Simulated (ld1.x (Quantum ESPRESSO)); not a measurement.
Pseudopotential generation for indium: ultrasoft, LDA (PZ), scalar-relativistic.

The input file (ld1.x (Quantum ESPRESSO) 7.5):

```
&input
   title='In', zed=49., rel=1, dft='PZ', iswitch=3,
   config='[Kr] 4d10 5s2 5p0 5d-2',
   nld=3, rlderiv=3.00, eminld=-3.0, emaxld=5.0, deld=0.02
 /
 &inputp
   pseudotype=3, tm=.true., lloc=-2, rcloc=1.95,
   nlcc=.true., new_core_ps=.true., rcore=2.40,
   which_augfun='PSQ', rmatch_augfun=1.70,
   file_pseudopw='In.UPF', file_wfcaegen='ae.wfc', file_wfcncgen='nc.wfc', file_beta='beta', file_chi='chi', file_wfcusgen='us.wfc'
 /
5
5S  1  0   2.00   0.00  1.75  2.35  0.0
5S  1  0   0.00   0.10  1.75  2.35  0.0
5P  2  1   0.00   0.00  2.45  2.75  0.0
5P  2  1   0.00  -0.10  2.45  2.75  0.0
5D  3  2  -2.00  -0.15  2.25  2.45  0.0
 &test
   configts(1)='5s2 5p0'
 /
```

Command:

```bash
ld1.x < In.in > In.out
```

The program printed (shortened: banner, matrices, multipoles, cross overlaps and the repeated all-electron block are left out):

```
Program LD1 v.7.5

     !!!!!!!!!!!!!!!!!!! WARNING !!!!!!!!!!!!!!!!!!!!!!!
     Message from routine ld1_readin:
     US requires at least two energies per channel 5D
     !!!!!!!!!!!!!!!!!!!!!!!!!!!!!!!!!!!!!!!!!!!!!!!!!!!
     --------------------------- All-electron run ----------------------------

     In
     scalar relativistic calculation

     atomic number is 49.00
     dft =PZ   lsd =0 sic =0 latt =0  beta=0.20 tr2=1.0E-14
     Exchange-correlation= PZ
                           (   1   1   0   0   0   0   0)
     mesh =1241 r(mesh) = 100.30140 a.u. xmin = -7.00 dx = 0.01250
     1 Ry =  13.60569312 eV, c = 137.03599908

     n l     nl                  e(Ry)          e(Ha)          e(eV)
     1 0     1S 1( 2.00)     -2038.0268     -1019.0134    -27728.7679
     2 0     2S 1( 2.00)      -305.6912      -152.8456     -4159.1404
     2 1     2P 1( 6.00)      -274.6030      -137.3015     -3736.1645
     3 0     3S 1( 2.00)       -58.4185       -29.2093      -794.8246
     3 1     3P 1( 6.00)       -48.2372       -24.1186      -656.2999
     4 0     4S 1( 2.00)        -9.3361        -4.6681      -127.0246
     4 1     4P 1( 6.00)        -6.2923        -3.1462       -85.6116
     3 2     3D 1(10.00)       -32.3814       -16.1907      -440.5708
     4 2     4D 1(10.00)        -1.9295        -0.9648       -26.2523
     5 0     5S 1( 2.00)        -1.1251        -0.5626       -15.3080
     5 1     5P 1( 0.00)        -0.6393        -0.3196        -8.6980

     final scf error:  6.8E-15 reached in  22 iterations

     Etot =  -11752.480021 Ry,   -5876.240011 Ha, -159900.636601 eV

     Ekin =   12246.659722 Ry,    6123.329861 Ha,  166624.293958 eV
     Encl =  -28400.867477 Ry,  -14200.433738 Ha, -386413.487316 eV
     Eh   =    4709.877945 Ry,    2354.938972 Ha,   64081.153963 eV
     Exc  =    -308.150211 Ry,    -154.075105 Ha,   -4192.597206 eV

     normalization and overlap integrals

     s(1S/1S) =  1.000000  <r> =   0.0297  <r2> =    0.0012  r(max) =   0.0192
     s(2S/2S) =  1.000000  <r> =   0.1286  <r2> =    0.0195  r(max) =   0.1090
     s(2P/2P) =  1.000000  <r> =   0.1122  <r2> =    0.0154  r(max) =   0.0870
     s(3S/3S) =  1.000000  <r> =   0.3492  <r2> =    0.1395  r(max) =   0.3153
     s(3P/3P) =  1.000000  <r> =   0.3476  <r2> =    0.1402  r(max) =   0.3075
     s(4S/4S) =  1.000000  <r> =   0.8476  <r2> =    0.8141  r(max) =   0.7658
     s(4P/4P) =  1.000000  <r> =   0.9216  <r2> =    0.9729  r(max) =   0.8152
     s(3D/3D) =  1.000000  <r> =   0.3246  <r2> =    0.1252  r(max) =   0.2581
     s(4D/4D) =  1.000000  <r> =   1.1805  <r2> =    1.6727  r(max) =   0.9354
     s(5S/5S) =  1.000000  <r> =   2.4645  <r2> =    6.8948  r(max) =   2.1079
     s(5P/5P) =  1.000000  <r> =   3.1314  <r2> =   11.2220  r(max) =   2.6069

     ------------------------ End of All-electron run ------------------------

     --------------------- Generating US pseudopotential ---------------------

      Generating local potential from pseudized AE potential:
      Matching radius rcloc =   1.9500
      Enforcing V''(0)=0 (lloc=-2)

      Local pseudo, rcloc= 1.931 Estimated cut-off energy=     8.60 Ry

      Computing core charge for nlcc:

       r > 2.42 : true rho core
      Core charge pseudized with two Bessel functions
      Integrated core pseudo-charge :   5.43
      Wfc-us  5S rcutus= 2.359  Estimated cut-off energy=     8.33 Ry
      Wfc-us  5S rcutus= 2.359  Estimated cut-off energy=    10.94 Ry
      Wfc-us  5P rcutus= 2.741  Estimated cut-off energy=    10.06 Ry
      Wfc-us  5P rcutus= 2.741  Estimated cut-off energy=    11.13 Ry
      Wfc-us  5D rcutus= 2.480  Estimated cut-off energy=    16.39 Ry

     Q pseudized with Bessel functions
     Expected ecutrho=     123.8634 due to l1=  2   l2=  2

     ------------------- End of pseudopotential generation -------------------

     Computing logarithmic derivative in   3.01003
     Computing logarithmic derivative in   3.01003
     Computing the partial wave expansion
     R is outside the sphere for l=    0 j= 0.00
     R is outside the sphere for l=    0 j= 0.00
     R is outside the sphere for l=    1 j= 0.00
     R is outside the sphere for l=    1 j= 0.00
     R is outside the sphere for l=    2 j= 0.00

     ---------------------- Testing the pseudopotential ----------------------

     In
     scalar relativistic calculation

     atomic number is 49.00   valence charge is  3.00
     dft =PZ   lsd =0 sic =0 latt =0  beta=0.20 tr2=1.0E-14
     mesh =1241 r(mesh) = 100.30140 xmin = -7.00 dx = 0.01250

     n l     nl             e AE (Ry)        e PS (Ry)    De AE-PS (Ry)
     1 0     5S   1( 2.00)       -1.12511       -1.12512        0.00000
     2 1     5P   1( 0.00)       -0.63929       -0.63929        0.00000

     eps = 9.0E-17  iter =  3

     Etot =  -11752.480021 Ry,   -5876.240011 Ha, -159900.636601 eV
     Etotps =    -8.430220 Ry,      -4.215110 Ha,    -114.698987 eV

     Ekin =       0.920853 Ry,       0.460427 Ha,      12.528845 eV
     Encl =      -5.710571 Ry,      -2.855286 Ha,     -77.696279 eV
     Ehrt =       1.466533 Ry,       0.733267 Ha,      19.953204 eV
     Ecxc =      -6.163419 Ry,      -3.081710 Ha,     -83.857592 eV
     (Ecc =      -4.823974 Ry,      -2.411987 Ha,     -65.633508 eV)
     Epseu=       1.056384 Ry,       0.528192 Ha,      14.372835 eV

     ---------------------- End of pseudopotential test ----------------------
```

Generation and configuration tests took about 1.1 s on one core of a shared server CPU.

Transferability test of the new file with ld1.x, input:

```
&input
   title='In', zed=49., rel=1, dft='PZ', iswitch=2,
   config='[Kr] 4d10 5s2 5p0 5d-2'
 /
 &test
   file_pseudo='In.UPF', nconf=10,
   configts(1)='5s2 5p0',
   configts(2)='5s2 5p1',
   configts(3)='5s1 5p0',
   configts(4)='5s2 5p0.5',
   configts(5)='5s1 5p2',
   configts(6)='5s2 5p1.3',
   configts(7)='5s1 5p1',
   configts(8)='5s0 5p3',
   configts(9)='5s2 5p1', lsdts(9)=1,
   configts(10)='5s1 5p0', lsdts(10)=1
 /
```

```bash
ld1.x < In.test.in > In.test.out
```

Pseudopotential blocks of its output, shortened (energy terms left out):

```
     ---------------------- Testing the pseudopotential ----------------------

     n l     nl             e AE (Ry)        e PS (Ry)    De AE-PS (Ry)
     1 0     5S   1( 2.00)       -1.12511       -1.12512        0.00000
     2 1     5P   1( 0.00)       -0.63929       -0.63929        0.00000

     eps = 9.0E-17  iter =  3

     Etot =  -11752.480021 Ry,   -5876.240011 Ha, -159900.636601 eV
     Etotps =    -8.430220 Ry,      -4.215110 Ha,    -114.698987 eV

     ---------------------- End of pseudopotential test ----------------------

          ---------------------- Testing the pseudopotential ----------------------

     n l     nl             e AE (Ry)        e PS (Ry)    De AE-PS (Ry)
     1 0     5S   1( 2.00)       -0.62375       -0.62027       -0.00348
     2 1     5P   1( 1.00)       -0.19867       -0.19745       -0.00122

     eps = 7.4E-15  iter = 12

     Etot =  -11752.891211 Ry,   -5876.445605 Ha, -159906.231120 eV
     Etotps =    -8.840409 Ry,      -4.420205 Ha,    -120.279897 eV
     dEtot_ae =      -0.411190 Ry
     dEtot_ps =      -0.410189 Ry,   Delta E=      -0.001000 Ry

     ---------------------- End of pseudopotential test ----------------------

          ---------------------- Testing the pseudopotential ----------------------

     n l     nl             e AE (Ry)        e PS (Ry)    De AE-PS (Ry)
     1 0     5S   1( 1.00)       -1.77333       -1.79413        0.02079  !
     2 1     5P   1( 0.00)       -1.21476       -1.22987        0.01511  !

     eps = 7.7E-15  iter =  6

     Etot =  -11751.034986 Ry,   -5875.517493 Ha, -159880.975900 eV
     Etotps =    -6.975777 Ry,      -3.487889 Ha,     -94.910283 eV
     dEtot_ae =       1.445035 Ry
     dEtot_ps =       1.454443 Ry,   Delta E=      -0.009408 Ry

     ---------------------- End of pseudopotential test ----------------------

          ---------------------- Testing the pseudopotential ----------------------

     n l     nl             e AE (Ry)        e PS (Ry)    De AE-PS (Ry)
     1 0     5S   1( 2.00)       -0.86182       -0.85909       -0.00273
     2 1     5P   1( 0.50)       -0.40746       -0.40612       -0.00134

     eps = 9.6E-15  iter =  6

     Etot =  -11752.740867 Ry,   -5876.370434 Ha, -159904.185595 eV
     Etotps =    -8.690717 Ry,      -4.345358 Ha,    -118.243228 eV
     dEtot_ae =      -0.260846 Ry
     dEtot_ps =      -0.260497 Ry,   Delta E=      -0.000349 Ry

     ---------------------- End of pseudopotential test ----------------------
```

The test run then stopped with an error in chargeps: “negative rho”.
